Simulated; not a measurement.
The numbers below are computed, except where a source is named.
Mc, configuration [Rn] 5f14 6d10 7s2 7p3 (a chosen configuration; the ground configuration is not known). Code: a radial shooting solver on a logarithmic mesh with Libxc functionals. Model: non-relativistic Kohn-Sham, LDA (Slater exchange, Perdew-Wang correlation), spin-polarised, spherical densities, point nucleus; open shells are filled with parallel spins first (spin-orbit coupling, left out, can overturn this in heavy ions); relativity is left out, which matters for an element this heavy.

Unscreened Slater integrals over Kohn-Sham orbitals (hartree). They are taken over the spin-up orbitals.

\begin{tabular}{lr}
integral & value \\ \hline
F0(7p,7p) & 0.27123 \\
F2(7p,7p) & 0.14726 \\
F0(7p,7s) & 0.29615 \\
G1(7p,7s) & 0.19482 \\
F0(7p,6d) & 0.33712 \\
F2(7p,6d) & 0.099813 \\
G1(7p,6d) & 0.030428 \\
G3(7p,6d) & 0.027313 \\
F0(7p,6p) & 0.34332 \\
F2(7p,6p) & 0.079296 \\
G0(7p,6p) & 0.011447 \\
G2(7p,6p) & 0.016095 \\
F0(7s,7s) & 0.33165 \\
F0(7s,6d) & 0.39982 \\
G2(7s,6d) & 0.056755 \\
F0(7s,6p) & 0.41025 \\
G1(7s,6p) & 0.024779 \\
F0(6d,6d) & 0.63219 \\
F2(6d,6d) & 0.34036 \\
F4(6d,6d) & 0.23092 \\
F0(6d,6p) & 0.69015 \\
F2(6d,6p) & 0.36359 \\
G1(6d,6p) & 0.44686 \\
G3(6d,6p) & 0.28245 \\
F0(6p,6p) & 0.77183 \\
F2(6p,6p) & 0.42457 \\
\end{tabular}

Derived for the open shells (J is the average intra-shell exchange parameter used in DFT+U). 7p: J = F2/5 = 0.02945 hartree.

Cost: the run behind this took 0.51 s of wall time on one thread (processor not recorded).
